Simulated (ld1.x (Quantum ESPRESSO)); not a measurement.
## chromium (Cr): TM pseudisation with PBEsol, scalar-relativistic reference atom.

* Element: chromium (Cr)
* Generator: ld1.x (Quantum ESPRESSO) 7.5
* Type: norm-conserving Troullier–Martins (Kleinman–Bylander form)
* Functional: PBEsol
* Relativity: scalar-relativistic
* Frozen core: [Ne] 3s2
* Valence charge: 12
* Reference configuration: 3p6 3d5 4s0.5 4p0 (charge +0.5)
* Partial waves: 4s (bound): rc 2.35 bohr; 3d (bound): rc 1.30 bohr; 3p (bound): rc 1.35 bohr
* Local potential: the p channel
* Core correction: none

All-electron outer shells of the reference configuration (PBEsol, scalar-relativistic, ld1.x):

```json
{"shell": "3s", "level (eV)": "-77.05", "outermost node (bohr)": "0.36", "outermost maximum (bohr)": "0.78"}
{"shell": "3p", "level (eV)": "-48.64", "outermost node (bohr)": "0.33", "outermost maximum (bohr)": "0.80"}
{"shell": "4s", "level (eV)": "-6.85", "outermost node (bohr)": "1.12", "outermost maximum (bohr)": "2.68"}
{"shell": "3d", "level (eV)": "-6.21", "outermost node (bohr)": "–", "outermost maximum (bohr)": "0.84"}
{"shell": "4p", "level (eV)": "-3.30", "outermost node (bohr)": "1.24", "outermost maximum (bohr)": "3.48"}
```

Calculated quality:

* Cutoffs needed: 120 Ry and 140 Ry (the cutoffs (Ry, on a coarse ladder) from which the occupation-weighted sum of valence levels, in a spherical-Bessel basis at the reference potential, stays within 10 and 1 mRy of its value at 400 Ry)
* Ghost test: ghost state, extra bound levels that the all-electron valence spectrum of the same l lacks: s at -75.1 eV; a true bound ghost makes a file unfit for plane-wave use (spherical-Bessel basis up to 400 Ry, 20 bohr box)
* Configuration tests: 1 of 7 tests not solved or not reliable; not counted: 3p6 3d4 4s2 4p0 (pseudo-atom not self-consistent, printed error -71 meV)

Generation and tests took about 2.2 s on one core of a shared server CPU.
